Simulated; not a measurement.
Correlation energies from several functionals, in hartree. Species: Rf4+ [Rn] 5f14; Mn [Ar] 3d5 4s2; Sn3+ [Kr] 4d10 5s1; Rb14+ [Ar] 3d5; Pa12+ [Xe] 4f14 5d10 6s1. Calculated with a radial shooting solver on a logarithmic mesh with Libxc functionals: non-relativistic Kohn-Sham, r2SCAN, spin-polarised, spherical densities, point nucleus; meta-GGA in the generalised Kohn-Sham scheme. Every spin shell is full or empty, so the densities are truly spherical. Functionals are evaluated on that one density, not self-consistently.

[
 {"functional": "PW92", "Rf4+": "-11.044", "Mn": "-2.0520", "Sn3+": "-4.6210", "Rb14+": "-2.3628", "Pa12+": "-8.8731"},
 {"functional": "VWN5", "Rf4+": "-11.088", "Mn": "-2.0620", "Sn3+": "-4.6416", "Rb14+": "-2.3736", "Pa12+": "-8.9081"},
 {"functional": "PZ", "Rf4+": "-11.059", "Mn": "-2.0411", "Sn3+": "-4.6186", "Rb14+": "-2.3508", "Pa12+": "-8.8851"},
 {"functional": "Wigner", "Rf4+": "-5.4705", "Mn": "-1.2113", "Sn3+": "-2.5169", "Rb14+": "-1.1725", "Pa12+": "-4.3227"},
 {"functional": "Chachiyo", "Rf4+": "-10.937", "Mn": "-2.0116", "Sn3+": "-4.5615", "Rb14+": "-2.3236", "Pa12+": "-8.7896"},
 {"functional": "PBE", "Rf4+": "-6.6563", "Mn": "-1.0429", "Sn3+": "-2.5695", "Rb14+": "-1.1349", "Pa12+": "-5.1696"},
 {"functional": "PBEsol", "Rf4+": "-7.4003", "Mn": "-1.2051", "Sn3+": "-2.9035", "Rb14+": "-1.3104", "Pa12+": "-5.7760"},
 {"functional": "LYP", "Rf4+": "-5.6490", "Mn": "-1.0837", "Sn3+": "-2.4344", "Rb14+": "-1.1467", "Pa12+": "-4.4837"},
 {"functional": "r2SCAN", "Rf4+": "-6.7052", "Mn": "-1.0645", "Sn3+": "-2.5652", "Rb14+": "-1.1313", "Pa12+": "-5.1756"},
 {"functional": "Tao-Mo", "Rf4+": "-6.5402", "Mn": "-0.98309", "Sn3+": "-2.4835", "Rb14+": "-1.0799", "Pa12+": "-5.0645"}
]

Cost: 5 timed runs behind this needed 0.11 to 0.3 s of wall time each (median 0.19 s), on one thread of Arm Neoverse V2. The hosts were shared with other jobs.
